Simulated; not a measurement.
`C=C([SiH3])[SiH3]` + `[OH][GeH]([F])[F]` → `[OH][GeH]([F])[SiH3]` + `C=C(F)[SiH3]`  (redistribution)

Gas-phase electronic energies from the program, PBE0-D4/def2-TZVP geometries. CCSD(T)/CBS adds triple-zeta CCSD(T) − MP2 to the extrapolated MP2 energy (def2 sets, frozen cores). Functionals use def2-TZVPP. For Ge outer-core shells are correlated without core-valence functions, which leaves a few kJ/mol of doubt a bond. Scalar relativity is left out up to krypton. One conformer a species, not always the lowest.

`C=C([SiH3])[SiH3]`:

Cartesian coordinates in Å:
```
C 1.224 -0.601 0.919
C 0.229 -0.112 0.172
Si 0.478 0.093 -1.666
Si -1.385 0.353 0.985
H 1.130 -0.741 1.995
H 2.185 -0.888 0.494
H 0.301 1.517 -2.059
H -0.524 -0.709 -2.419
H 1.848 -0.356 -2.031
H -1.300 0.075 2.444
H -2.507 -0.426 0.396
H -1.678 1.796 0.771
```

`[OH][GeH]([F])[F]`:

Z-matrix (Å, degrees):
```
Ge
F 1 1.720
F 1 1.720 2 103.5
O 1 1.742 2 109.3 3 -116.4
H 1 1.516 2 111.5 3 120.0
H 4 0.961 1 114.0 2 56.4
```

`[OH][GeH]([F])[SiH3]`:

```xyz
9

O    -1.384    0.272    1.428
Ge   -0.843    0.059   -0.244
F    -1.156    1.569   -1.069
Si    1.514   -0.276   -0.171
H    -2.336    0.367    1.512
H    -1.750   -0.953   -0.974
H     2.023   -0.353   -1.563
H     1.795   -1.550    0.536
H     2.135    0.864    0.545
```

`C=C(F)[SiH3]`:

Z-matrix (Å, degrees):
```
Si
C 1 1.877
H 1 1.485 2 109.8
H 1 1.485 2 109.8 3 119.7
H 1 1.483 2 107.6 3 -120.1
F 2 1.354 1 114.2 3 -59.8
C 2 1.323 1 126.7 3 120.2
H 7 1.084 2 121.6 1 180.0
H 7 1.082 2 119.7 1 -0.0
```

CCSD(T)/CBS gives +1.51 eV.

(1) Another level gave +1.22 eV. Which?
A. PBE0-D4/def2-TZVPP
B. PBE-D4/def2-TZVPP
C. MP2/def2-TZVPP
D. B2PLYP/def2-TZVPP

Largest T1 diagnostic among the species: 0.013.

## Answers

(1) B. PBE-D4 1.22, B2PLYP 1.47, PBE0-D4 1.33, MP2/def2-TZVPP 1.71 eV.

The D4 term adds +0.06 eV with B3LYP and +0.03 eV with PBE0; it sums over pairs of atoms, weighted by their polarisabilities, and B3LYP, whose exchange is more repulsive, gets the larger term. From PBE to PBE0 (25 % exact exchange), in def2-TZVPP and without D4, ΔE moves by +0.12 eV.

B3LYP here is the variant with VWN-RPA as its local correlation; programs differ in this.

CCSD(T)/CBS has its own doubt, a few kJ/mol and more with outer-core shells, so smaller differences from it don't rank the levels.

Wall times of runs on species here (6 to 12 atoms): PBE-D4/def2-TZVPP single point (4 runs), 2.1 to 2.8 s each on 2 to 4 threads; PBE0-D4/def2-TZVPP single point (4 runs), 2.3 to 2.8 s each on 2 to 4 threads; PBE0-D4/def2-TZVP relaxation (4 runs), 15 to 33 s each on 2 to 4 threads; CCSD(T)/def2-TZVPP single point (4 runs), 2.1 s to 2.1 min each on 2 to 4 threads, plus one NVIDIA H100 GPU for one of the runs; PBE0-D4/def2-TZVP vibrational analysis (3 runs), 73 to 94 s each on 2 to 4 threads. They ran on various AMD EPYC and Arm Neoverse processors. The hosts and some GPUs were shared with other jobs. The program was a development build.
